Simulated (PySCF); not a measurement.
# $^{15}$N chemical shifts

- geometry from GFN2-xTB
- PBE0/pcSseg-1 with gauge-including orbitals
- code: PySCF 2.14
- a single conformation, gas phase, averaged over atoms made equivalent by symmetry, fast rotation or ring inversion, non-relativistic Hamiltonian

Shieldings were converted by a linear fit to measured shifts: $^{15}$N: δ = -148.07 − 0.921σ (rms 6.3 ppm, 71 shifts vs CH3NO2, solution or neat liquid). Occasional misses reach two or three times the rms, and more in compound classes unlike the fitted ones.

(1) Give the $^{15}$N shifts of `N#CCO[SiH]1CCC1`, `CN1CCCN1[SiH3]`, `CCN(C)CCC(F)(F)F`, `CP(C)(=N)N([SiH3])[SiH3]`.

(2) Match the shifts -120.4, -315.1, -370.4 ppm to `CO[C@@H]1[C@@H]([SiH3])[C@@H]1C#N`, `C=CCCCN[SiH3]`, `C=CN([SiH3])C(C)C`.

Answers

(1) 
```json
{"compound": "N#CCO[SiH]1CCC1", "environment": "nitrile nitrogen", "δ (ppm)": "-109.7"}
{"compound": "[CH3:1][N:2]1[CH2:3][CH2:4][CH2:5][N:6]1[SiH3:7]", "environment": "N2: nitrogen bonded to O or N", "δ (ppm)": "-290.2"}
{"compound": "[CH3:1][N:2]1[CH2:3][CH2:4][CH2:5][N:6]1[SiH3:7]", "environment": "N6: nitrogen bonded to O or N", "δ (ppm)": "-311.6"}
{"compound": "CCN(C)CCC(F)(F)F", "environment": "amine nitrogen", "δ (ppm)": "-355.7"}
{"compound": "[CH3:1][P:2]([CH3:3])(=[NH:4])[N:5]([SiH3:6])[SiH3:7]", "environment": "N4: nitrogen bonded to P, H", "δ (ppm)": "-337.3"}
{"compound": "[CH3:1][P:2]([CH3:3])(=[NH:4])[N:5]([SiH3:6])[SiH3:7]", "environment": "N5: nitrogen bonded to P, 2 Si", "δ (ppm)": "-371.4"}
```

(2) -120.4: CO[C@@H]1[C@@H]([SiH3])[C@@H]1C#N (nitrile nitrogen); -315.1: C=CN([SiH3])C(C)C (enamine nitrogen); -370.4: C=CCCCN[SiH3] (nitrogen bonded to C, Si, H).

Run times: 7 timed runs behind this (PBE0/pcSseg-1 NMR shielding; inputs of 17 to 22 atoms) took 23 to 79 s of wall time each (median 48 s), on one thread of various Arm Neoverse and Intel Xeon processors (where recorded). Some hosts were shared with other jobs, which can slow a run.
